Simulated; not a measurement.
Isoelectronic series with 18 electrons, each ion in its NIST ground configuration. All-electron calculation, Dirac Kohn-Sham, PBE, spin-unpolarised, spherical densities, point nucleus. Program: a radial shooting solver on a logarithmic mesh with Libxc functionals. Total energies (hartree) and mean radii <r> (bohr) (* marks an orbital that is empty in some or all of the ions):

\begin{tabular}{lrrrrr}
ion & configuration & E (hartree) & 3d3/2* & 3p3/2 & 3p1/2 \\ \hline
Se16+ & [Ar] & -2300.96152 & 0.4625 & 0.5058 & 0.4994 \\
Rb19+ & [Ar] & -2780.34929 & 0.4060 & 0.4497 & 0.4430 \\
Zr22+ & [Ar] & -3307.65009 & 0.3620 & 0.4048 & 0.3977 \\
Tc25+ & [Ar] & -3883.62883 & 0.3266 & 0.3680 & 0.3606 \\
Pd28+ & [Ar] & -4509.14305 & 0.2976 & 0.3373 & 0.3296 \\
In31+ & [Ar] & -5185.15040 & 0.2733 & 0.3113 & 0.3032 \\
Te34+ & [Ar] & -5912.71777 & 0.2526 & 0.2889 & 0.2804 \\
Cs37+ & [Ar] & -6693.0320 & 0.2348 & 0.2695 & 0.2606 \\
Ce40+ & [Ar] & -7527.4129 & 0.2193 & 0.2524 & 0.2431 \\
Pm43+ & [Ar] & -8417.3281 & 0.2056 & 0.2374 & 0.2276 \\
Gd46+ & [Ar] & -9364.4111 & 0.1935 & 0.2239 & 0.2137 \\
Ho49+ & [Ar] & -10370.4828 & 0.1827 & 0.2119 & 0.2012 \\
Yb52+ & [Ar] & -11437.5769 & 0.1730 & 0.2010 & 0.1898 \\
Ta55+ & [Ar] & -12567.9710 & 0.1642 & 0.1911 & 0.1794 \\
Os58+ & [Ar] & -13764.2234 & 0.1561 & 0.1821 & 0.1699 \\
Au61+ & [Ar] & -15029.2195 & 0.1488 & 0.1738 & 0.1611 \\
Pb64+ & [Ar] & -16366.2280 & 0.1421 & 0.1662 & 0.1530 \\
At67+ & [Ar] & -17778.9710 & 0.1359 & 0.1592 & 0.1454 \\
Ra70+ & [Ar] & -19271.7131 & 0.1302 & 0.1527 & 0.1383 \\
Pa73+ & [Ar] & -20849.3748 & 0.1249 & 0.1467 & 0.1317 \\
Pu76+ & [Ar] & -22517.6790 & 0.1200 & 0.1411 & 0.1254 \\
Bk79+ & [Ar] & -24283.3446 & 0.1153 & 0.1359 & 0.1195 \\
Fm82+ & [Ar] & -26154.3461 & 0.1110 & 0.1310 & 0.1138 \\
\end{tabular}

Timing: 23 timed runs behind this took 0.1 to 5.7 s of wall time each (median 0.1 s), on one thread of Arm Neoverse N1. The hosts were shared with other jobs, which can slow a run.
